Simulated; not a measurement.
Gas-phase electronic energies from the program, PBE0-D4/def2-TZVP geometries. CCSD(T)/CBS adds triple-zeta CCSD(T) − MP2 to the extrapolated MP2 energy (def2 sets, frozen cores). DFT in def2-TZVPP. For Se outer-core shells are correlated without core-valence functions, which leaves a few kJ/mol of doubt a bond. Scalar relativity is left out up to krypton. One conformer a species, not always the lowest.

Reaction (redistribution): `[F][AlH][SeH]` + `CC[BH][AlH][CH3]` → `[CH3][AlH][AlH][F]` + `CCB[SeH]`

```
    level  ΔE (kcal/mol)
r2SCAN-D4           -1.9
  PBE0-D4           -3.5
   B2PLYP           -2.5
     PBE0           -3.7
```

(1) What does CCSD(T)/CBS give? (Best estimate.)

Largest T1 diagnostic among the species: 0.012.

## Answers

(1) The calculation gave: -2.1 kcal/mol. The listed levels differ from it by 0.2, -1.4, -0.4, -1.6 kcal/mol.

In def2-TZVPP, CCSD(T) changes the Hartree–Fock value by −2.4 kcal/mol (the triples alone add −0.4 kcal/mol) and MP2 changes it by −1.8 kcal/mol. From PBE to PBE0 (25 % exact exchange), in def2-TZVPP and without D4, ΔE moves by +1.1 kcal/mol.

CCSD(T)/CBS has its own doubt, a few kJ/mol and more with outer-core shells, so smaller differences from it don't rank the levels.

Wall-clock times of runs on species here (5 to 15 atoms): PBE0-D4/def2-TZVPP single point (4 runs), 2 to 4.1 s each on 2 to 4 threads; CCSD(T)/def2-TZVPP single point (4 runs), 4.8 s to 19 min each on 2 to 4 threads, plus one NVIDIA H100 GPU for one of the runs. They ran on AMD EPYC 7R13 or Arm Neoverse V1. The hosts and some GPUs were shared, so the times are rough. The program was a development build.
